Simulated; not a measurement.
`F[Si](F)(F)[AlH2]` + CH₃NH₂ → `CN[Si](F)(F)F` + `[AlH3]`  (cleavage of the Si–Al bond)

Calculated with an electronic-structure code (gas phase, PBE0-D4/def2-TZVP geometries, no zero-point term in ΔE). CCSD(T)/CBS is the MP2 limit (def2-TZVPP, def2-QZVPP) plus CCSD(T) − MP2 in def2-TZVPP, frozen cores. This one scheme is used for every species. One conformer a species, not always the lowest.

| species | CCSD(T)/CBS(def2) energy (Eh) |
| --- | --- |
| `F[Si](F)(F)[AlH2]` | -831.86214 |
| CH₃NH₂ | -95.75281 |
| `CN[Si](F)(F)F` | -683.86577 |
| `[AlH3]` | -243.78045 |

Q: Work out ΔE.

A: ΔE = (-683.86577) + (-243.78045) − (-831.86214) − (-95.75281) = -0.03127 Eh = -82.1 kJ/mol.

Largest T1 diagnostic among the species: 0.012.

At CCSD(T), def2-SVP lies −6.4 kJ/mol from the extrapolated value and def2-TZVPP −2.3 kJ/mol. In def2-TZVPP, CCSD(T) changes the Hartree–Fock value by +13.8 kJ/mol (the triples alone add +2.1 kJ/mol) and MP2 changes it by +7.1 kJ/mol.

Wall times of runs on species here (4 to 10 atoms): CCSD(T)/def2-SVP single point (4 runs), 0.15 to 7.5 s each; PBE0-D4/def2-TZVP vibrational analysis (4 runs), 6 s to 3 min each. They ran on 2 to 4 threads of Arm Neoverse V1 (where recorded). Some hosts were shared, and the program was a development build.
